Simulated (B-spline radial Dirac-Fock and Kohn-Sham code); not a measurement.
Atomic einsteinium: differential elastic cross section for electrons at 336 eV

These are calculated numbers from an atomic code on a B-spline grid; the model is relativistic (Dirac) partial waves in the static field of the Dirac-Fock atom with Furness-McCarthy exchange, without polarisation or absorption potentials.

| θ (°) | dσ/dΩ (a₀²/sr) | Sherman function |
| --- | --- | --- |
| 0 | 159 | 0.000 |
| 0.5 | 158 | 0.000 |
| 1 | 155 | -0.001 |
| 2 | 144 | -0.001 |
| 4 | 107 | -0.003 |
| 8 | 38.9 | -0.009 |
| 12 | 12.2 | -0.018 |
| 16 | 5.76 | -0.006 |
| 24 | 4.54 | 0.058 |
| 32 | 2.91 | 0.107 |
| 45 | 0.0783 | 0.099 |
| 60 | 1.24 | -0.126 |
| 75 | 0.666 | -0.014 |
| 90 | 0.0522 | 0.361 |
| 105 | 0.273 | -0.172 |
| 120 | 0.120 | -0.346 |
| 135 | 0.343 | -0.003 |
| 150 | 0.0257 | 0.161 |
| 165 | 0.626 | -0.014 |
| 180 | 1.65 | 0.000 |

The total elastic cross section is 15.8 a₀², the first transport cross section 4.46 a₀² and the second, weighted with (3/2) sin²θ, 6.21 a₀². The mean deflection is ⟨1 − cos θ⟩ = 0.282, and 9.1 % of the collisions scatter beyond 90°.

On this grid of angles the cross section has minima near 45°, 90°, 120°, 150°, from interference among the few low partial waves with large phase shifts.

Phase shifts modulo π (rad) for κ = −1 to −5: 1.495, -1.015, -0.386, -0.091, -0.095.
